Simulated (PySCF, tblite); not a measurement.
Isomers of C4H5ClF2O, one GFN2-xTB conformer each. Single-point energies are computed at PBE0/pcSseg-1 (PySCF, gas phase, no added dispersion term), electronic only.

Question: Rank them by PBE0/pcSseg-1 energy, lowest first (kcal/mol).
A. `[F:1][C:2]([F:3])([Cl:4])[CH:5]1[CH2:6][O:7][CH2:8]1` with F1–C2–C5–C6 44°
B. `[F:1][C@@H:2]([CH2:3][Cl:4])[C@H:5]1[O:6][C@@H:7]1[F:8]` with F1–C2–C3–Cl4 -170°, F1–C2–C5–O6 -60°
C. `[F:1][C:2]([F:3])([Cl:4])[C@@H:5]1[CH2:6][CH2:7][O:8]1` with F1–C2–C5–C6 -179°
D. `[CH3:1][O:2]/[C:3](=[CH:4]/[Cl:5])[CH:6]([F:7])[F:8]` with C1–O2–C3–C4 0°, O2–C3–C6–F7 55°
E. `[CH3:1][CH2:2][C:3]([F:4])([F:5])[C:6](=[O:7])[Cl:8]` with C1–C2–C3–F4 -66°, C2–C3–C6–O7 -106°
F. `[F:1][CH2:2][C@@:3]([F:4])([Cl:5])[C@H:6]1[CH2:7][O:8]1` with F1–C2–C3–F4 -168°, C2–C3–C6–C7 -49°
G. `[CH3:1][C@:2]1([C:3]([F:4])([F:5])[Cl:6])[CH2:7][O:8]1` with C1–C2–C3–F4 -173°

Answer: E (0.0), G (25.5), C (26.5), A (27.0), B (30.2), D (32.0), F (37.0).

As drawn, the lowest has a C=O bond and two fluorines on one carbon, which the highest lacks; the highest has a three-membered ring, which the lowest lacks. Neighbours under 2.5 kcal/mol apart (C[C@]1(C(F)(F)Cl)CO1 and FC(F)(Cl)[C@@H]1CCO1; FC(F)(Cl)[C@@H]1CCO1 and FC(F)(Cl)C1COC1; F[C@@H](CCl)[C@H]1O[C@@H]1F and CO/C(=C/Cl)C(F)F) can change places with a better method, another conformer or zero-point energy. GFN2-xTB itself gives, in the same order: 0.0, 10.8, 11.9, 12.2, 13.4, 15.5, 16.6. Both levels put the same isomer lowest; measured from each level's own lowest isomer, the values differ by up to 20.4 kcal/mol (FC[C@@](F)(Cl)[C@H]1CO1: 16.6 against 37.0).

Question: Which frontier levels, dipoles and rotational constants go with these structures?

Answer: 
```json
{"SMILES": "CCC(F)(F)C(=O)Cl", "HOMO (eV, PBE0/pcSseg-1)": "-8.99", "LUMO (eV)": "-1.84", "dipole (D)": "2.77", "A, B, C (MHz)": "2117, 1370, 1293"}
{"SMILES": "C[C@]1(C(F)(F)Cl)CO1", "HOMO (eV, PBE0/pcSseg-1)": "-8.54", "LUMO (eV)": "0.36", "dipole (D)": "2.65", "A, B, C (MHz)": "2394, 1475, 1368"}
{"SMILES": "FC(F)(Cl)[C@@H]1CCO1", "HOMO (eV, PBE0/pcSseg-1)": "-7.96", "LUMO (eV)": "0.55", "dipole (D)": "3.09", "A, B, C (MHz)": "2556, 1448, 1308"}
{"SMILES": "FC(F)(Cl)C1COC1", "HOMO (eV, PBE0/pcSseg-1)": "-7.67", "LUMO (eV)": "0.25", "dipole (D)": "1.56", "A, B, C (MHz)": "2961, 1266, 1084"}
{"SMILES": "F[C@@H](CCl)[C@H]1O[C@@H]1F", "HOMO (eV, PBE0/pcSseg-1)": "-8.69", "LUMO (eV)": "0.42", "dipole (D)": "1.85", "A, B, C (MHz)": "2996, 928.6, 776.5"}
{"SMILES": "CO/C(=C/Cl)C(F)F", "HOMO (eV, PBE0/pcSseg-1)": "-7.13", "LUMO (eV)": "-0.32", "dipole (D)": "3.17", "A, B, C (MHz)": "1821, 1311, 885.2"}
{"SMILES": "FC[C@@](F)(Cl)[C@H]1CO1", "HOMO (eV, PBE0/pcSseg-1)": "-8.48", "LUMO (eV)": "0.21", "dipole (D)": "0.75", "A, B, C (MHz)": "2054, 1484, 1337"}
```

Question: What happens when harmonic zero-point energies from GFN2-xTB frequencies are added?

Answer: 
| SMILES | ZPE (kcal/mol) | electronic (kcal/mol) | with ZPE (kcal/mol) |
| --- | --- | --- | --- |
| CCC(F)(F)C(=O)Cl | 53.9 | 0.0 | 0.0 |
| C[C@]1(C(F)(F)Cl)CO1 | 53.9 | 25.5 | 25.5 |
| FC(F)(Cl)[C@@H]1CCO1 | 54.7 | 26.5 | 27.2 |
| FC(F)(Cl)C1COC1 | 54.6 | 27.0 | 27.6 |
| F[C@@H](CCl)[C@H]1O[C@@H]1F | 54.4 | 30.2 | 30.6 |
| CO/C(=C/Cl)C(F)F | 53.5 | 32.0 | 31.5 |
| FC[C@@](F)(Cl)[C@H]1CO1 | 54.2 | 37.0 | 37.3 |

The zero-point energies span 1.2 kcal/mol. The order is unchanged.

Wall time of the runs with 13 atoms in the input: PBE0/pcSseg-1 NMR shielding in PySCF (7 runs), 17 to 50 s each. They ran on one thread of Arm Neoverse N1 or Arm Neoverse V2. The times give a sense of scale. The hosts were shared with other jobs.
